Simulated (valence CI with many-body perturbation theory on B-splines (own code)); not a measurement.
**Mt VII: electric-dipole lines**

Level of theory: valence CI with perturbative core correlation (CI+MBPT): three valence electrons over a frozen Dirac-Fock core [Rn] 5f14, radial functions for each j: 9 s, 9 p, 10 d, 8 f, 5 g, 3 h, 1 i, with the one-electron correlation potential Σ1, the two-electron term Σ2, the three-electron term Σ3, Breit, model QED; selected CI, second order for the rest, scaled by the run's own slope (own B-spline code, finite nucleus).

No measured levels were compared; by estimate terms of the open shell hold to 2 to 4 % of their energy, and close levels can change places; different configurations can be misplaced against each other by 1,000 to 8,000 cm⁻¹. Core correlation moves these levels by up to 18000 cm⁻¹, and in measured spectra 5 to 20 % of such shifts remained as error; rates that hang on mixing are uncertain with them. The start configuration was taken from a lighter ion of the sequence.

Lines 151 to 200 of 238 in falling wavelength, among levels below 30.252 eV, chosen from the strongest by gf and those to the six lowest levels. Wavelengths and rates use the calculated energies, so an error of 2000 cm⁻¹ moves a line at 58.05 nm by 1.2 % and its rate by three times that or more. Electric multipoles are in the length gauge, E1 and E2 with the static RPA response of the core. Weak lines are less certain than strong ones. Lines between different terms over intervals too small for the method are left out, as are lines whose strength nearly cancels. Where a level lies close to another of its J and parity, the split of strength between their lines is uncertain. The highest levels of a list are the least certain.

Levels are named by their leading jj configuration (3d3/2^4 stands for four electrons in 3d with j = 3/2), which in mixed levels can hold well under half, so a name can repeat and another be missing. Letters in brackets count levels of one name in rising energy.

```
λ vac (nm)                          Upper                      Lower   A (s⁻¹)  log gf  Branch %
     58.05     (6d3/2 7s 7p1/2) J=3/2 [b]  (6d3/2 6d5/2^2) J=5/2 [b]  7.81e+08   -0.80      10.2
     57.48          (6d3/2^2 7p3/2) J=5/2  (6d3/2^2 6d5/2) J=5/2 [b]  4.13e+08   -0.91       3.0
     56.88  (6d3/2 6d5/2 7p1/2) J=5/2 [a]            (6d3/2^3) J=3/2  3.31e+07   -2.02       0.7
     56.41      (6d3/2 6d5/2 7p3/2) J=7/2  (6d3/2 6d5/2^2) J=7/2 [b]  4.61e+08   -0.75       3.5
     56.26         (6d3/2 7s 7p1/2) J=1/2  (6d3/2 6d5/2^2) J=3/2 [a]  1.75e+09   -0.78      20.2
     56.17      (6d3/2^2 7p3/2) J=3/2 [b]  (6d3/2 6d5/2^2) J=5/2 [b]  6.27e+08   -0.93       4.0
     55.51          (6d5/2^2 7p1/2) J=7/2      (6d3/2^2 6d5/2) J=9/2  7.74e+06   -2.54       0.1
     55.02  (6d3/2 6d5/2 7p1/2) J=3/2 [a]            (6d3/2^3) J=3/2  5.53e+07   -2.00       1.2
     55.00          (6d5/2^2 7p1/2) J=7/2      (6d3/2^2 6d5/2) J=7/2  2.69e+06   -3.01       0.0
     54.87      (6d3/2 6d5/2 7p3/2) J=5/2  (6d3/2 6d5/2^2) J=5/2 [b]  5.61e+08   -0.82       3.8
     54.86          (6d5/2^2 7p1/2) J=9/2      (6d3/2^2 6d5/2) J=9/2  1.38e+08   -1.21       2.4
     54.77      (6d3/2 6d5/2 7p3/2) J=9/2     (6d3/2 6d5/2^2) J=11/2  1.14e+09   -0.29      10.8
     54.77      (6d3/2 6d5/2 7p3/2) J=5/2  (6d3/2 6d5/2^2) J=5/2 [a]  3.99e+08   -0.97       2.7
     54.36         (6d3/2 7s 7p1/2) J=5/2  (6d3/2 6d5/2^2) J=7/2 [a]  4.12e+08   -0.96       5.8
     54.36          (6d5/2^2 7p1/2) J=9/2      (6d3/2^2 6d5/2) J=7/2  1.48e+08   -1.18       2.6
     54.33      (6d3/2 6d5/2 7p1/2) J=1/2            (6d3/2^3) J=3/2  1.57e+08   -1.86       3.0
     54.28          (6d5/2^2 7p1/2) J=3/2      (6d3/2^2 6d5/2) J=1/2  3.70e+06   -3.18       0.1
     54.07      (6d3/2^2 7p3/2) J=3/2 [b]      (6d3/2 6d5/2^2) J=1/2  6.51e+08   -0.94       4.2
     54.03      (6d3/2^2 7p3/2) J=3/2 [b]  (6d3/2 6d5/2^2) J=3/2 [a]  4.67e+08   -1.09       3.0
     53.79          (6d5/2^2 7p1/2) J=5/2      (6d3/2^2 6d5/2) J=7/2  1.00e+09   -0.58      17.8
     53.77  (6d3/2 6d5/2 7p1/2) J=5/2 [b]            (6d3/2^3) J=3/2  2.21e+08   -1.24       3.4
     53.30          (6d5/2^2 7p1/2) J=3/2      (6d3/2^2 6d5/2) J=3/2  1.23e+08   -1.68       2.0
     53.21     (6d3/2 7s 7p1/2) J=3/2 [b]  (6d3/2^2 6d5/2) J=5/2 [b]  3.32e+09   -0.25      43.3
     53.17      (6d3/2^2 7p3/2) J=3/2 [a]      (6d3/2^2 6d5/2) J=1/2  8.53e+08   -0.84       6.6
     53.12          (6d5/2^2 7p1/2) J=5/2      (6d3/2^2 6d5/2) J=3/2  1.80e+06   -3.34       0.0
     52.85          (6d3/2^2 7p3/2) J=1/2      (6d3/2^2 6d5/2) J=1/2  3.73e+09   -0.50      29.0
     52.84          (6d5/2^2 7p1/2) J=7/2  (6d3/2^2 6d5/2) J=5/2 [a]  6.13e+07   -1.69       0.9
     52.82      (6d3/2 6d5/2 7p3/2) J=5/2  (6d3/2 6d5/2^2) J=3/2 [a]  1.17e+09   -0.53       8.0
     52.65          (6d3/2^2 7p3/2) J=7/2      (6d3/2^2 6d5/2) J=9/2  7.20e+09    0.38      49.0
     52.65  (6d3/2 6d5/2 7p1/2) J=3/2 [b]            (6d3/2^3) J=3/2  1.92e+08   -1.50       3.0
     52.48          (6d3/2^2 7p3/2) J=5/2      (6d3/2^2 6d5/2) J=7/2  4.90e+09    0.08      36.0
     52.40      (6d3/2 6d5/2 7p3/2) J=9/2      (6d3/2 6d5/2^2) J=9/2  1.90e+09   -0.11      18.0
     52.31      (6d3/2 6d5/2 7p3/2) J=3/2      (6d3/2 6d5/2^2) J=1/2  1.54e+09   -0.60      11.9
     52.27      (6d3/2 6d5/2 7p3/2) J=3/2  (6d3/2 6d5/2^2) J=3/2 [a]  3.14e+09   -0.29      24.4
     52.23      (6d3/2^2 7p3/2) J=3/2 [a]      (6d3/2^2 6d5/2) J=3/2  2.78e+09   -0.34      21.4
     52.22      (6d3/2 6d5/2 7p3/2) J=7/2      (6d3/2 6d5/2^2) J=9/2  2.17e+09   -0.15      16.6
     52.19          (6d3/2^2 7p3/2) J=7/2      (6d3/2^2 6d5/2) J=7/2  1.37e+09   -0.35       9.3
     51.91          (6d3/2^2 7p3/2) J=1/2      (6d3/2^2 6d5/2) J=3/2  2.05e+09   -0.78      15.9
     51.89          (6d5/2^2 7p1/2) J=3/2  (6d3/2^2 6d5/2) J=5/2 [a]  4.11e+08   -1.18       6.8
     51.85          (6d3/2^2 7p3/2) J=5/2      (6d3/2^2 6d5/2) J=3/2  3.16e+08   -1.12       2.3
     51.71          (6d5/2^2 7p1/2) J=5/2  (6d3/2^2 6d5/2) J=5/2 [a]  1.24e+07   -2.52       0.2
     51.62      (6d3/2^2 7p3/2) J=3/2 [b]  (6d3/2^2 6d5/2) J=5/2 [b]  2.94e+09   -0.33      18.8
     51.53     (6d3/2 7s 7p1/2) J=3/2 [a]      (6d3/2^2 6d5/2) J=1/2  5.69e+07   -2.04       0.9
     51.39      (6d3/2 6d5/2 7p3/2) J=7/2  (6d3/2 6d5/2^2) J=7/2 [a]  3.18e+09    0.00      24.4
     51.24      (6d3/2 6d5/2 7p3/2) J=5/2  (6d3/2 6d5/2^2) J=7/2 [a]  6.84e+09    0.21      46.8
     50.87      (6d3/2^2 7p3/2) J=3/2 [a]  (6d3/2^2 6d5/2) J=5/2 [a]  4.36e+09   -0.17      33.5
     50.66      (6d3/2 6d5/2 7p3/2) J=7/2  (6d3/2^2 6d5/2) J=5/2 [b]  2.76e+08   -1.07       2.1
     50.64     (6d3/2 7s 7p1/2) J=3/2 [a]      (6d3/2^2 6d5/2) J=3/2  2.62e+08   -1.39       4.1
     50.51          (6d3/2^2 7p3/2) J=5/2  (6d3/2^2 6d5/2) J=5/2 [a]  1.55e+09   -0.45      11.4
     50.24          (6d3/2^2 7p3/2) J=7/2  (6d3/2^2 6d5/2) J=5/2 [a]  7.62e+07   -1.64       0.5
```

Cost: the calculation behind this took 2.9 min of wall time on one thread of Intel Xeon at 2.3 GHz. The host was shared, so the time is rough.
